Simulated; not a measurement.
**Nudged elastic band run: FH6W**

The input (input.yaml):

```yaml
crystal:
  periodic: [false, false, false]
  atoms:
    - { symbol: W, position_ang: [0.0, -0.61508, 0.290853] }
    - { symbol: H, position_ang: [0.0, 1.101376, 1.042668] }
    - { symbol: H, position_ang: [1.516015, 0.123058, 0.411516] }
    - { symbol: H, position_ang: [0.0, 1.25615, 0.194342] }
    - { symbol: H, position_ang: [-1.516015, 0.123058, 0.411516] }
    - { symbol: F, position_ang: [0.0, -2.453479, -0.040232] }
    - { symbol: H, position_ang: [0.0, 0.438336, -1.043134] }
    - { symbol: H, position_ang: [0.0, -0.10342, 1.912471] }
magnetization:
  spin_polarized: true
  initial_magnetization: 1
basis:
  gaussian: { orbitals: def2-SVP }
hamiltonian:
  xc: pbe0
neb:
  order_check: false
  images: 7
  f_tol: 0.03
  max_iterations: 60
  final_atoms:
    - { symbol: W, position_ang: [1.1e-06, -0.28496175, -0.37886213] }
    - { symbol: H, position_ang: [-8.05e-06, 0.50738022, 2.96012901] }
    - { symbol: H, position_ang: [1.4723265, 0.4462513, -0.76672655] }
    - { symbol: H, position_ang: [1.601e-05, 1.21027471, 0.3994387] }
    - { symbol: H, position_ang: [-1.4723285, 0.44625489, -0.76670441] }
    - { symbol: F, position_ang: [7.06e-06, -1.85604026, 0.58732903] }
    - { symbol: H, position_ang: [1.6e-07, -0.38894959, -2.06703947] }
    - { symbol: H, position_ang: [-1.429e-05, -0.21021051, 3.21243583] }
  initial_path:
    images:
      - { positions_ang: [[0.0, -0.61508, 0.290853], [0.0, 1.101376, 1.042668], [1.516015, 0.123058, 0.411516], [0.0, 1.25615, 0.194342], [-1.516015, 0.123058, 0.411516], [0.0, -2.453479, -0.040232], [0.0, 0.438336, -1.043134], [0.0, -0.10342, 1.912471]] }
      - { positions_ang: [[0.0, -0.46600968, 0.21805879], [0.0, 0.84460117, 1.27387005], [1.56701125, 0.08759382, 0.30855604], [0.0, 1.36693263, 0.12535959], [-1.56701125, 0.08759382, 0.30855604], [0.0, -2.30679244, -0.00840351], [0.0, 0.30373638, -1.21195127], [0.0, -0.0476567, 2.16595428]] }
      - { positions_ang: [[0.0, -0.31693935, 0.14526457], [0.0, 0.58782633, 1.50507209], [1.6180075, 0.05212965, 0.20559607], [0.0, 1.47771525, 0.05637719], [-1.6180075, 0.05212965, 0.20559607], [0.0, -2.16010588, 0.02342498], [0.0, 0.16913676, -1.38076853], [0.0, 0.00810659, 2.41943756]] }
      - { positions_ang: [[0.0, -0.16786903, 0.07247036], [0.0, 0.3310515, 1.73627414], [1.66900375, 0.01666547, 0.10263611], [0.0, 1.58849788, -0.01260522], [-1.66900375, 0.01666547, 0.10263611], [0.0, -2.01341931, 0.05525347], [0.0, 0.03453714, -1.5495858], [0.0, 0.06386989, 2.67292084]] }
      - { positions_ang: [[0.0, -0.01879871, -0.00032385], [0.0, 0.07427666, 1.96747618], [1.72, -0.01879871, -0.00032385], [0.0, 1.69928051, -0.08158763], [-1.72, -0.01879871, -0.00032385], [0.0, -1.86673275, 0.08708195], [0.0, -0.10006249, -1.71840307], [0.0, 0.11963319, 2.92640412]] }
      - { positions_ang: [[2.7e-07, -0.08533947, -0.09495842], [-2.01e-06, 0.18255255, 2.21563939], [1.65808163, 0.09746379, -0.19192453], [4.0e-06, 1.57702906, 0.03866895], [-1.65808212, 0.09746469, -0.19191899], [1.77e-06, -1.86405963, 0.21214372], [4.0e-08, -0.17228426, -1.80556217], [-3.57e-06, 0.03717227, 2.99791205]] }
      - { positions_ang: [[5.5e-07, -0.15188023, -0.18959299], [-4.02e-06, 0.29082844, 2.4638026], [1.59616325, 0.21372629, -0.3835252], [8.01e-06, 1.45477761, 0.15892554], [-1.59616425, 0.21372809, -0.38351413], [3.53e-06, -1.86138651, 0.33720549], [8.0e-08, -0.24450604, -1.89272127], [-7.14e-06, -0.04528866, 3.06941997]] }
      - { positions_ang: [[8.2e-07, -0.21842099, -0.28422756], [-6.04e-06, 0.39910433, 2.7119658], [1.53424488, 0.3299888, -0.57512588], [1.201e-05, 1.33252616, 0.27918212], [-1.53424637, 0.32999149, -0.57510927], [5.3e-06, -1.85871338, 0.46226726], [1.2e-07, -0.31672782, -1.97988037], [-1.072e-05, -0.12774958, 3.1409279]] }
      - { positions_ang: [[1.1e-06, -0.28496175, -0.37886213], [-8.05e-06, 0.50738022, 2.96012901], [1.4723265, 0.4462513, -0.76672655], [1.601e-05, 1.21027471, 0.3994387], [-1.4723285, 0.44625489, -0.76670441], [7.06e-06, -1.85604026, 0.58732903], [1.6e-07, -0.38894959, -2.06703947], [-1.429e-05, -0.21021051, 3.21243583]] }
```

Launched with:

```bash
$ dft run input.yaml --threads 2 --pin off --max-ram 3072MiB --backend cpu --events-out ev --progress --plain --runs-dir out
```

Output, in part (warnings, iteration lines, the closing report on the highest movable image, with atoms numbered from 0):

```
NEB end point (image 0): max|allowed force component| = 1.983e-3 eV/Å (the criterion of neb.relax_end_points is 1.000e-2)
NEB end point (image 8): max|allowed force component| = 2.355e-2 eV/Å (the criterion of neb.relax_end_points is 1.000e-2)
NEB iter   1: max|band force component| = 6.610e0 eV/Å  barrier→ = 4.5389 eV  barrier← = 3.9082 eV  Δτ_max = 0.2000 Å  (476 SCF iters)
NEB iter   2: max|band force component| = 7.332e0 eV/Å  barrier→ = 2.9687 eV  barrier← = 2.3380 eV  Δτ_max = 0.1014 Å  (316 SCF iters)
NEB iter   3: max|band force component| = 1.793e0 eV/Å  barrier→ = 2.2941 eV  barrier← = 1.6634 eV  Δτ_max = 0.2000 Å  (291 SCF iters)
NEB iter   4: max|band force component| = 1.272e0 eV/Å  barrier→ = 1.4302 eV  barrier← = 0.7995 eV  Δτ_max = 0.2000 Å  (279 SCF iters)
NEB iter   5: max|band force component| = 8.869e-1 eV/Å  barrier→ = 1.1285 eV  barrier← = 0.4978 eV  Δτ_max = 0.2000 Å  (271 SCF iters)
NEB iter   6: max|band force component| = 1.119e0 eV/Å  barrier→ = 1.1635 eV  barrier← = 0.5328 eV  Δτ_max = 0.0994 Å  (260 SCF iters)
NEB iter   7: max|band force component| = 6.542e-1 eV/Å  barrier→ = 1.1064 eV  barrier← = 0.4756 eV  Δτ_max = 0.1010 Å  (257 SCF iters)
NEB iter   8: max|band force component| = 7.883e-1 eV/Å  barrier→ = 1.1348 eV  barrier← = 0.5041 eV  Δτ_max = 0.0509 Å  (265 SCF iters)
NEB iter   9: max|band force component| = 3.689e-1 eV/Å  barrier→ = 1.1190 eV  barrier← = 0.4883 eV  CI = image 3  Δτ_max = 0.0984 Å  (250 SCF iters)
NEB iter  10: max|band force component| = 2.623e-1 eV/Å  barrier→ = 1.1052 eV  barrier← = 0.4745 eV  CI = image 3  Δτ_max = 0.0347 Å  (246 SCF iters)
NEB iter  11: max|band force component| = 1.441e-1 eV/Å  barrier→ = 1.0998 eV  barrier← = 0.4691 eV  CI = image 3  Δτ_max = 0.0148 Å  (252 SCF iters)
NEB iter  12: max|band force component| = 6.288e-2 eV/Å  barrier→ = 1.0983 eV  barrier← = 0.4676 eV  CI = image 3  Δτ_max = 0.0203 Å  (251 SCF iters)
NEB iter  13: max|band force component| = 6.718e-2 eV/Å  barrier→ = 1.0977 eV  barrier← = 0.4670 eV  CI = image 3  Δτ_max = 0.0094 Å  (237 SCF iters)
NEB iter  14: max|band force component| = 4.066e-2 eV/Å  barrier→ = 1.0976 eV  barrier← = 0.4669 eV  CI = image 3  Δτ_max = 0.0043 Å  (246 SCF iters)
NEB iter  15: max|band force component| = 1.984e-2 eV/Å  barrier→ = 1.0976 eV  barrier← = 0.4669 eV  CI = image 3  Δτ_max = 0.0000 Å  (437 SCF iters)
Total energy: -4632.53020030 eV, -170.2423448193 hartree
Atom 0 at     0.000000    -0.434387     0.047485 Å, force    -0.000000    -0.005036    -0.000379 eV/Å
Atom 1 at    -0.000000     0.558030     1.679371 Å, force    -0.000000     0.002073    -0.003858 eV/Å
Atom 2 at     1.462777     0.389369     0.002825 Å, force     0.001454     0.001726    -0.000135 eV/Å
Atom 3 at     0.000000     1.255330     0.452341 Å, force     0.000000     0.000338     0.001226 eV/Å
Atom 4 at    -1.462776     0.389370     0.002825 Å, force    -0.001454     0.001726    -0.000135 eV/Å
Atom 5 at     0.000000    -2.270834     0.515146 Å, force     0.000000    -0.000333     0.000718 eV/Å
Atom 6 at    -0.000000     0.182169    -1.556020 Å, force     0.000000     0.001375    -0.000047 eV/Å
Atom 7 at    -0.000000    -0.199048     2.036027 Å, force     0.000000    -0.001870     0.002609 eV/Å
Dipole moment:     0.000000    -0.046003     0.280056 e Å
```

The run converged. A vibrational analysis at the climbing image gives 2 clearly imaginary modes (571i, 295i cm⁻¹): a point of higher order, so a lower path passes nearby.

Final band (atoms are numbered from 1 in the order of the input):

```tsv
image	path coordinate (Å)	energy (kcal/mol)	W1–H2 (Å)	W1–H8 (Å)	H2–H8 (Å)
0	0.00	0.0	1.87	1.70	1.49
1	0.57	1.1	1.86	1.71	1.43
2	1.14	15.9	1.80	1.79	1.08
3	1.72	25.3	1.91	2.00	0.84
4	2.22	20.4	2.08	2.22	0.79
5	2.73	16.2	2.34	2.49	0.77
6	3.23	15.3	2.69	2.85	0.76
7	3.73	14.7	3.06	3.21	0.76
8	4.24	14.5	3.43	3.59	0.76
```

Run time: 3.9 min on 2 threads of Arm Neoverse V2 (shared host), peak memory 0.19 GiB.
